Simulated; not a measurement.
The numbers below are computed, except where a source is named.
Species: the hafnium ion Hf3+. Configuration: [Kr] 4d10 4f14 5s2 5p5.75 5d1.25 (fractional occupations, a model configuration).

Level of theory: scalar-relativistic Kohn-Sham, r2SCAN, spin-polarised, spherical densities, finite nucleus; open shells are filled with parallel spins first (spin-orbit coupling, left out, can overturn this in heavy ions); meta-GGA in the generalised Kohn-Sham scheme; Fermi nuclear charge, rms radius 5.347 fm (a radial shooting solver on a logarithmic mesh with Libxc functionals).

Energy parts (eV):
total: -410234.55
kinetic: 449373.49
electron-nucleus: -1010032.83
Hartree: 158788.69
exchange-correlation: -8363.90

Orbitals (lengths in bohr, moments of r in powers of bohr; <r^-3> diverges for s and p1/2; r(max) is where P^2 peaks; r(90%) holds 90 % of the orbital's charge):
| orbital | occ. | eigenvalue (eV) | <r^-3> | r(90%) | <r> | r(max) |
|---|---|---|---|---|---|---|
| 1s up | 1 | -65382.79 | - | 0.0345 | 0.01899 | 0.01190 |
| 1s down | 1 | -65382.77 | - | 0.0345 | 0.01899 | 0.01190 |
| 2s up | 1 | -11230.18 | - | 0.125 | 0.08036 | 0.06804 |
| 2s down | 1 | -11230.09 | - | 0.125 | 0.08036 | 0.06804 |
| 2p up | 3 | -9862.063 | 17790 | 0.117 | 0.07173 | 0.05567 |
| 2p down | 3 | -9861.979 | 17790 | 0.117 | 0.07173 | 0.05567 |
| 3s down | 1 | -2589.892 | - | 0.306 | 0.2084 | 0.1919 |
| 3s up | 1 | -2589.883 | - | 0.306 | 0.2084 | 0.1919 |
| 3p up | 3 | -2179.164 | 3936 | 0.312 | 0.2084 | 0.1896 |
| 3p down | 3 | -2179.161 | 3935 | 0.312 | 0.2084 | 0.1896 |
| 3d up | 5 | -1692.220 | 509.7 | 0.293 | 0.1890 | 0.1548 |
| 3d down | 5 | -1692.175 | 509.7 | 0.293 | 0.1890 | 0.1548 |
| 4s up | 1 | -549.5333 | - | 0.672 | 0.4684 | 0.4375 |
| 4s down | 1 | -549.4711 | - | 0.672 | 0.4685 | 0.4375 |
| 4p up | 3 | -414.2104 | 896.2 | 0.723 | 0.4976 | 0.4582 |
| 4p down | 3 | -414.1581 | 895.9 | 0.723 | 0.4976 | 0.4582 |
| 4d up | 5 | -238.4223 | 98.78 | 0.804 | 0.5354 | 0.4713 |
| 4d down | 5 | -238.3505 | 98.79 | 0.803 | 0.5353 | 0.4713 |
| 5s up | 1 | -97.0317 | - | 1.63 | 1.134 | 1.017 |
| 5s down | 1 | -96.0532 | - | 1.63 | 1.129 | 1.015 |
| 5p up | 3 | -64.7299 | 120.6 | 1.93 | 1.321 | 1.156 |
| 5p down | 2.75 | -63.4323 | 123.1 | 1.91 | 1.312 | 1.151 |
| 4f up | 7 | -45.1435 | 15.54 | 1.14 | 0.6735 | 0.4560 |
| 4f down | 7 | -44.8946 | 15.65 | 1.13 | 0.6681 | 0.4558 |
| 5d up | 1.25 | -27.8510 | 6.909 | 2.89 | 1.899 | 1.551 |
| 5d down | 0 | -26.0032 | 7.131 | 2.89 | 1.892 | 1.531 |
| 6s up | 0 | -25.7375 | - | 3.94 | 2.765 | 2.534 |
| 6s down | 0 | -23.8870 | - | 4.02 | 2.813 | 2.564 |
| 6p up | 0 | -18.8853 | 18.50 | 4.78 | 3.356 | 3.078 |

The highest occupied level is 5d up at -27.851 eV. The spin density at the nucleus is -7.672 e/bohr^3 (1s -0.337, 2s -0.465, 3s 0.624, 4s 1.197, 5s -8.691).

Timing: the run behind this took 0.28 s of wall time on one thread (processor not recorded).
